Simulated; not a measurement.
A nudged elastic band was laid between two geometries of BH₃OSeSi (7 atoms, charge 0, multiplicity 1).

All numbers below come from RKS PBE-D4/def2-SVP.

```
movable images  : 9
climbing image  : yes
spring          : 5.0 eV/Å²
optimiser       : quadratic models (default)
start path      : through a guess of the saddle point
force threshold : 0.05 eV/Å
iteration limit : 60
end points      : relaxed
```

Initial state:

```xyz
7
Properties=species:S:1:pos:R:3
Se -1.343 0.746 -1.632
Si 0.177 0.480 0.044
B 1.303 -1.081 0.215
O 0.129 -1.182 0.844
H -2.381 1.322 -0.737
H -0.072 1.473 1.138
H 2.249 -1.826 0.084
```

Final state:

```xyz
7
Properties=species:S:1:pos:R:3
Se -1.781 0.329 -1.143
Si 0.304 1.207 -0.896
B 0.813 -0.350 0.348
O 0.672 -0.233 1.698
H -2.308 1.343 -2.109
H 1.012 -1.010 2.182
H 1.350 -1.353 -0.126
```

Problem. Which bonds break or form, and what moves?

Solution. Bonds broken: Si2–O4, Si2–H6. Bonds formed: O4–H6.

Problem. Give the energies along the band, and the barrier.

Solution. The run converged. The highest image is number 3 of 0 to 10, 1.58 eV above the first end and 1.01 eV above the last; the last end lies 0.57 eV above the first. The profile has 2 maxima (images 3, 9) with wells between them (image 7): this band takes more than one step, which may be the mechanism or a detour left from its start path. A vibrational analysis at the climbing image gives one clearly imaginary mode, 1300i cm⁻¹: a first-order saddle point. The orbitals stay closed-shell, which can raise the energy where a bond breaks towards radicals; this wasn't checked here.

| image | path coordinate (Å) | energy (eV) | Si2–O4 (Å) | Si2–H6 (Å) | O4–H6 (Å) |
| --- | --- | --- | --- | --- | --- |
| 0 | 0.00 | 0.00 | 1.84 | 1.50 | 2.68 |
| 1 | 0.60 | 0.22 | 1.95 | 1.49 | 2.44 |
| 2 | 1.20 | 0.83 | 2.24 | 1.51 | 2.00 |
| 3 | 1.81 | 1.58 | 2.30 | 1.69 | 1.35 |
| 4 | 2.36 | 0.99 | 2.55 | 2.20 | 1.01 |
| 5 | 2.92 | 0.72 | 2.84 | 2.66 | 0.98 |
| 6 | 3.48 | 0.59 | 3.06 | 3.03 | 0.98 |
| 7 | 4.03 | 0.59 | 3.11 | 3.15 | 0.98 |
| 8 | 4.59 | 0.98 | 3.13 | 3.67 | 0.96 |
| 9 | 5.15 | 0.98 | 2.88 | 3.83 | 0.96 |
| 10 | 5.70 | 0.57 | 2.99 | 3.86 | 0.98 |

Problem. What is the geometry of the highest image?

Solution. 
```xyz
7
Properties=species:S:1:pos:R:3
Se -1.314 0.519 -1.698
Si 0.352 0.939 -0.164
B 1.135 -0.888 0.257
O 0.445 -0.767 1.380
H -2.271 1.489 -1.099
H -0.060 0.479 1.406
H 1.774 -1.839 -0.128
```

Run time: 120 s on 2 threads of AMD EPYC 9R45 96-Core Processor (Zen 5) (shared host), peak memory 0.16 GiB.
